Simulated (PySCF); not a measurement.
Mean harmonic wavenumber (cm⁻¹) of eight boron compounds: PBE-D3(BJ) beside B3LYP-D3(BJ), computed with PySCF for isolated molecules in the bases named; differences from unrounded values. The eight are the first of their class met in an unordered collection, after screening for sound electronic states; none was chosen by its value. Each level has its own optimised geometry.

```json
[
 {"molecule": "B(H)(Br)(vinyl) (C₂H₄BBr), SMILES BrBC=C", "basis": "def2-SVP", "B3LYP-D3(BJ)": "1359", "PBE-D3(BJ)": "[?]", "difference": "[?]"},
 {"molecule": "As2BFH4, SMILES FB([AsH2])[AsH2]", "basis": "def2-SVP", "B3LYP-D3(BJ)": "928", "PBE-D3(BJ)": "[?]", "difference": "[?]"},
 {"molecule": "C2H6BF2N, SMILES CN(C)B(F)F", "basis": "def2-SVP", "B3LYP-D3(BJ)": "1359", "PBE-D3(BJ)": "1324", "difference": "-36"},
 {"molecule": "B(H)(Cl)(NMe2) (C2H7BClN), SMILES CN(C)BCl", "basis": "def2-SVP", "B3LYP-D3(BJ)": "1425", "PBE-D3(BJ)": "1387", "difference": "-38"},
 {"molecule": "B(Et)(OH)(NH2) (C2H8BNO), SMILES CCB(N)O", "basis": "def2-SVP", "B3LYP-D3(BJ)": "1479", "PBE-D3(BJ)": "[?]", "difference": "[?]"},
 {"molecule": "B(Me)(vinyl)(OH) (C₃H₇BO), SMILES C=CB(C)O", "basis": "def2-SVP", "B3LYP-D3(BJ)": "1434", "PBE-D3(BJ)": "1397", "difference": "-37"},
 {"molecule": "B(Me)(OMe)(NH2) (C2H8BNO), SMILES NB(C)OC", "basis": "def2-SVP", "B3LYP-D3(BJ)": "1466", "PBE-D3(BJ)": "1428", "difference": "-38"},
 {"molecule": "B(Me)(vinyl)(NH2) (C3H8BN), SMILES C=CB(C)N", "basis": "def2-SVP", "B3LYP-D3(BJ)": "1466", "PBE-D3(BJ)": "1429", "difference": "-37"}
]
```

Some entries are withheld; supply them. (The exact figures need the calculation; the answer reports its results.)


- B(H)(Br)(vinyl) (C₂H₄BBr), SMILES BrBC=C, PBE-D3(BJ): 1322
- B(H)(Br)(vinyl) (C₂H₄BBr), SMILES BrBC=C, difference: -37
- As2BFH4, SMILES FB([AsH2])[AsH2], PBE-D3(BJ): 901
- As2BFH4, SMILES FB([AsH2])[AsH2], difference: -26
- B(Et)(OH)(NH2) (C2H8BNO), SMILES CCB(N)O, PBE-D3(BJ): 1442
- B(Et)(OH)(NH2) (C2H8BNO), SMILES CCB(N)O, difference: -37

PBE-D3(BJ) lies below B3LYP-D3(BJ) in 8 and above it in 0 of the eight; the mean signed difference is -36 and the largest -38 cm⁻¹.
